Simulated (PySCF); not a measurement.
PySCF was given this input:
```python
from pyscf import gto, scf

mol = gto.Mole()
mol.atom = '''
    C    -0.01109338   -0.01005188    0.65819826
    Cl    0.00076126    1.66832402   -0.05198398
    Cl    1.44532711   -0.83228868   -0.06582593
    Cl   -1.44217306   -0.83248762   -0.11449536
'''
mol.basis = '6-311g**'
mol.charge = -1
mol.verbose = 4
mol.build()

mf = scf.RHF(mol)
mf = mf.density_fit(auxbasis='def2-universal-jkfit')
mf.kernel()
```

### Question
What does this run give for the Mulliken (on the basis functions themselves) charges in atom order, HOMO-LUMO gap, number of basis functions, HOMO energy, total energy?

### Answer

```json
{
  "Mulliken (on the basis functions themselves) charges in atom order": "C1 -0.31, Cl2 -0.23, Cl3 -0.23, Cl4 -0.23",
  "HOMO-LUMO gap": "12.04 eV",
  "number_of_basis_functions": "96",
  "HOMO energy": "-3.63 eV",
  "total_energy": "-1416.3595 Eh"
}
```
